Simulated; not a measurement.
In(H2S)Me3 (C₃H₁₁InS). Charge 0, multiplicity 3. Geometry r2SCAN-D4/def2-SVP, that of the neutral singlet; atoms count from 1.

```
atom    x (Å)    y (Å)    z (Å)
 In1   0.4133  -0.0713  -0.1634
  S2  -2.4625  -0.2652   0.4021
  H3  -2.2902  -0.1517   1.7380
  H4  -2.6654   1.0639   0.2629
  C5   0.1448   0.2328  -2.3099
  H6   1.1261   0.2881  -2.8103
  H7  -0.3916   1.1716  -2.5237
  H8  -0.4126  -0.6037  -2.7613
  C9   0.8698  -2.0580   0.6229
 H10   1.9394  -2.2859   0.4791
 H11   0.2906  -2.8346   0.0978
 H12   0.6568  -2.1268   1.7022
 C13   0.6527   1.6727   1.1408
 H14   0.3857   1.4399   2.1845
 H15   0.0391   2.5229   0.8007
 H16   1.7039   2.0054   1.1377
```

In the def2 sets In takes a core potential; there is no spin–orbit coupling. At PBE0-D4/def2-TZVP a singlet of charge 0 lies 5.26 eV below the triplet at the same geometry.

(1) Estimate the Mulliken populations from the PBE0/def2-TZVP orbitals of the program.

(2) Where does the spin sit?

(3) And the Mayer bond orders between heavy atoms (over 0.3)?

Results:

(1) 
| atom | charge (e) | spin (α − β) |
| --- | --- | --- |
| In1 | -0.01 | 1.13 |
| S2 | -0.26 | 0.00 |
| H3 | 0.20 | 0.00 |
| H4 | 0.20 | 0.00 |
| C5 | -0.50 | 0.05 |
| H6 | 0.15 | 0.02 |
| H7 | 0.10 | 0.03 |
| H8 | 0.11 | 0.05 |
| C9 | -0.51 | 0.04 |
| H10 | 0.15 | 0.02 |
| H11 | 0.11 | 0.04 |
| H12 | 0.10 | 0.03 |
| C13 | -0.18 | 0.37 |
| H14 | 0.09 | 0.08 |
| H15 | 0.09 | 0.08 |
| H16 | 0.15 | 0.05 |
Mulliken values depend strongly on the basis.

(2) Summed by element: In 1.13, S 0.00, H 0.40, C 0.46, of 2 unpaired in all. Largest on single atoms: In1 1.13, C13 0.37, H14 0.08.

(3) In1–C5 0.48 (2.18 Å); In1–C9 0.50 (2.18 Å).
